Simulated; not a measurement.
Dispersion coefficients C6 (hartree bohr^6) between ground-configuration atoms and ions, from the Casimir-Polder integral (3/pi) of alpha_A(iw) alpha_B(iw). All-electron calculation, non-relativistic Kohn-Sham, LB94 model potential, spin-polarised, spherical densities, point nucleus; open shells are filled with parallel spins first (spin-orbit coupling, left out, can overturn this in heavy ions). Program: a radial shooting solver on a logarithmic mesh with Libxc functionals. Response by self-consistent Sternheimer equations with the Hartree and adiabatic LDA kernel. For heavy and open-shell atoms this level of theory can miss by tens of per cent.

| C6 | Re+ | Mo | Cl | Al | Cr | Eu2+ | Es3+ |
|---|---|---|---|---|---|---|---|
| Re+ | 257.6 |  |  |  |  |  |  |
| Mo | 385.3 | 597.3 |  |  |  |  |  |
| Cl | 152.6 | 220.6 | 94.26 |  |  |  |  |
| Al | 337.0 | 532.0 | 189.8 | 480.7 |  |  |  |
| Cr | 301.8 | 473.7 | 170.2 | 424.5 | 377.4 |  |  |
| Eu2+ | 104.4 | 143.4 | 66.07 | 117.9 | 108.9 | 51.16 |  |
| Es3+ | 98.57 | 132.9 | 62.75 | 107.3 | 100.3 | 50.38 | 50.26 |

Static polarisabilities (bohr^3): Re+ ([Xe] 4f14 5d5 6s1) 33.01, Mo ([Kr] 4d5 5s1) 62.26, Cl ([Ne] 3s2 3p5) 14.92, Al ([Ne] 3s2 3p1) 57.23, Cr ([Ar] 3d5 4s1) 52.22, Eu2+ ([Xe] 4f7) 8.084, Es3+ ([Rn] 5f10) 6.954. The combination rule 2 Ca Cb / ((alpha_b/alpha_a) Ca + (alpha_a/alpha_b) Cb) gives 209.9 for Cl-Mo, against 220.6 from the integral.

Cost: 7 timed runs behind this took 0.55 to 2.8 s of wall time each (median 1.6 s), on one thread (processor not recorded).
